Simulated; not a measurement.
Two isomers of C5H6F2: A = `FC1=CCC(F)C1`, B = `FC1=CC(F)CC1`.

Program: an electronic-structure code. Geometries: PBE0-D4/def2-TZVP. ΔE: electronic, gas phase. CCSD(T)/CBS adds triple-zeta CCSD(T) − MP2 to the extrapolated MP2 energy (def2 sets, frozen cores). Functionals use def2-TZVPP. B3LYP here is the variant with VWN-RPA as its local correlation; programs differ in this.

A:

```xyz
13

F    -1.2050   -0.4595   -2.3002
C    -0.5484   -0.3243   -1.1505
C     0.0361   -1.2964   -0.4682
C     0.6990   -0.7280    0.7493
C     0.1628    0.7076    0.8289
F    -0.8724    0.7477    1.7548
C    -0.4049    1.0319   -0.5517
H     0.0582   -2.3381   -0.7566
H     1.7913   -0.7351    0.6570
H     0.4525   -1.2578    1.6731
H     0.9093    1.4283    1.1683
H    -1.3535    1.5671   -0.4633
H     0.2751    1.6567   -1.1408
```

B:

Z-matrix (Å, degrees):
```
C
F 1 1.401
C 1 1.533 2 110.2
C 1 1.489 2 109.8 3 114.9
H 1 1.093 2 105.2 3 -121.8
C 3 1.533 1 106.3 2 101.2
H 3 1.090 1 110.0 2 -22.1
H 3 1.091 1 109.2 2 -140.2
C 4 1.326 1 109.0 2 -106.4
H 4 1.081 1 124.6 2 69.6
H 6 1.095 3 113.4 1 -103.1
H 6 1.093 3 112.9 1 134.9
F 9 1.327 4 125.5 1 177.1
```

Task: Which isomer does CCSD(T)/CBS put lower? Give the gap. (An estimate is asked.)

Result: the program gave: B, by 4.8 kJ/mol.

Task: Give E(B) − E(A) in kJ/mol with B2PLYP, PBE-D4, B3LYP, LDA (SPW92), r2SCAN-D4, MP2/def2-TZVPP, PBE0-D4. (Estimate.)

Result: The calculation gave: B2PLYP -5.8, PBE-D4 -6.2, B3LYP -5.8, LDA (SPW92) -4.9, r2SCAN-D4 -5.9, MP2/def2-TZVPP -5.8, PBE0-D4 -5.3. None reverses the order clearly.

Task: Does the order hold for the free energy at 298.15 K (harmonic terms from PBE0-D4)? (An estimate is asked.)

Result: the program gave: Yes: G(B) − G(A) = -4.5 kJ/mol.

Largest T1 diagnostic: 0.011.

Leaving LDA and LC-ωPBE aside and taking each functional with its dispersion term where it has one, the values, not all of them listed here, spread over 1.7 kJ/mol, from BLYP-D4 to ωB97X-V.

Wall times of runs on species here (13 atoms): BLYP-D4/def2-TZVPP single point (2 runs), 2.8 to 5.5 s each; PBE-D4/def2-TZVPP single point (2 runs), 3.2 to 6 s each; PBE0-D4/def2-TZVPP single point (2 runs), 3.8 to 7 s each; wB97X-V/def2-TZVPP single point (2 runs), 9.5 to 18 s each; PBE0-D4/def2-TZVP relaxation (2 runs), 47 to 88 s each; CCSD(T)/def2-TZVPP single point (2 runs), 19 to 33 min each. They ran on 4 threads of Arm Neoverse N1 or Arm Neoverse V2. The hosts were shared with other jobs. The program was a development build.
